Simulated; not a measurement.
Reactions of C2H8S2Si (`C[SiH2]SSC`).

Isolated molecules relaxed with PBE0-D4/def2-TZVP; ΔE leaves out vibrations. CCSD(T)/CBS adds triple-zeta CCSD(T) − MP2 to the extrapolated MP2 energy (def2 sets, frozen cores). This one scheme is used for every species. DFT in def2-TZVPP. Open shells (•) are unrestricted, without spin–orbit coupling. For Se outer-core shells are correlated without core-valence functions, which leaves a few kJ/mol of doubt a bond. Scalar relativity is left out up to krypton. Each species was taken in one conformer, which may not be the lowest.

```tsv
reaction	CCSD/CBS(def2) (kJ/mol)	HF/CBS(def2) (kJ/mol)	r2SCAN-D4 (kJ/mol)	MP2/CBS(def2) (kJ/mol)
`C[SiH2]SSC` + H–F → `C[SiH2]F` + `CSS`	-75	-108	-74	-62
`C[SiH2]SSC` + `NB(O)F` → `C[SiH2]OB(N)F` + `CSS`	-44	-69	-38	-34
`C[SiH2]SSC` → `CSSC` + `[SiH2]`	336	314	361	365
`C[SiH2]SSC` → `C[SiH2]CSS`	69	71	71	73
`C[SiH2]SSC` + `B[SeH]` → `B[Se][SiH2]C` + `CSS`	2	-1	6	4
`C[SiH2]SSC` + `NC(F)S` → `C[SiH2]C(N)F` + `CSSS`	52	57	45	55
`C[SiH2]SSC` + SiH₄ → `CSS[SiH2][SiH3]` + CH₄	-1	8	-7	2
`C[SiH2]SSC` → `CS[S]`• + `C[SiH2]`•	309	219	283	335
`C[SiH2]SSC` → `CSS[SiH3]` + `[CH2]` (triplet)	473	331	464	500
`C[SiH2]SSC` + H₂ → `CSS[SiH3]` + CH₄	-23	-44	-17	-13
```

Task: Give the CCSD(T)/CBS values in the same order. (Best estimate.)

Result: Computed: -68, -39, 341, 69, 4, 51, -3, 316, 485, -19 kJ/mol.

Largest T1 diagnostic: 0.022, for `CS[S]`•.

Wall times of runs on species here (2 to 13 atoms): PBE0-D4/def2-TZVPP single point (22 runs), 0.05 to 9.5 s each on 2 to 4 threads, plus one NVIDIA H100 GPU for 2 of the runs; PBE0-D4/def2-TZVP vibrational analysis (17 runs), 0.15 s to 9.3 min each on 2 threads, plus one NVIDIA H100 GPU for one of the runs. They ran on various AMD EPYC and Arm Neoverse processors (where recorded). Some hosts and some GPUs were shared with other jobs. The program was a development build.
